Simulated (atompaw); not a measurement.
## V PAW (atompaw): all-electron and pseudo phase curves

atompaw 4.2.0.5 input, output lines left out:

```
V 23
GGA-PBESOL scalarrelativistic loggrid 1500 logderivrange -7 5 301
4 4 3 0 0 0
4 0 1.5
4 1 0.5
3 2 3
0 0 0
c
c
v
v
c
v
v
v
2
2.30 1.70 1.70 1.00
n
n
y
3
n
modrrkj vanderbiltortho besselshape
bessel
1.70
2.30
1.30
2.30
2.30
2.30
```

The phase is arctan(r·u′/u) with u = r·R(r), unwrapped; energies in Ry, scanned from -7 to 5 Ry. A pole is an energy at which the radial function vanishes at the test radius. The pseudo phase is shifted by a multiple of π to meet the all-electron one at the reference energy, and phase errors are pseudo minus all-electron; the curves can meet again beyond the range given. Levels narrower than the energy grid can be missing from the lists of poles.

Problem. For each channel, where are the poles, and over which energies does the pseudopotential scatter like the atom?

Solution.

```csv
channel,radius (bohr),reference energy (Ry),"poles, all-electron","poles, pseudo",unbroken range about the reference energy with phases within 0.05 rad,phase error 1 Ry above the reference energy (rad)
s,2.32,-0.38,"-5.15, 3.38","-5.15, 3.34",the whole range,-0.001
p,2.32,-0.13,"-3.18, 4.43","-3.18, 4.27",the whole range,-0.004
d,2.32,-0.43,-0.07,-0.06,the whole range,+0.011
```

Phases in the s channel:

```tsv
E (Ry)	all-electron	pseudo
-7.00	1.385	1.385
-6.76	1.380	1.380
-6.52	1.374	1.374
-6.28	1.366	1.366
-6.04	1.356	1.356
-5.80	1.340	1.340
-5.56	1.308	1.308
-5.32	1.099	1.099
-5.08	-1.661	-1.661
-4.84	-1.738	-1.738
-4.60	-1.763	-1.763
-4.36	-1.779	-1.779
-4.12	-1.792	-1.792
-3.88	-1.804	-1.804
-3.64	-1.816	-1.816
-3.40	-1.829	-1.829
-3.16	-1.843	-1.844
-2.92	-1.859	-1.859
-2.68	-1.877	-1.877
-2.44	-1.898	-1.898
-2.20	-1.922	-1.922
-1.96	-1.951	-1.951
-1.72	-1.987	-1.987
-1.48	-2.032	-2.032
-1.24	-2.091	-2.091
-1.00	-2.170	-2.171
-0.76	-2.282	-2.282
-0.52	-2.446	-2.446
-0.28	-2.694	-2.694
-0.04	-3.051	-3.051
0.20	-3.469	-3.469
0.44	-3.829	-3.830
0.68	-4.082	-4.083
0.92	-4.249	-4.250
1.16	-4.363	-4.364
1.40	-4.444	-4.445
1.64	-4.504	-4.506
1.88	-4.551	-4.553
2.12	-4.589	-4.591
2.36	-4.620	-4.622
2.60	-4.646	-4.648
2.84	-4.669	-4.672
3.08	-4.690	-4.692
3.32	-4.708	-4.711
3.56	-4.725	-4.728
3.80	-4.741	-4.745
4.04	-4.756	-4.761
4.28	-4.771	-4.776
4.52	-4.786	-4.792
4.76	-4.801	-4.808
5.00	-4.816	-4.825
```

The atompaw run behind this needed 21 s of wall time on one thread (processor not recorded).
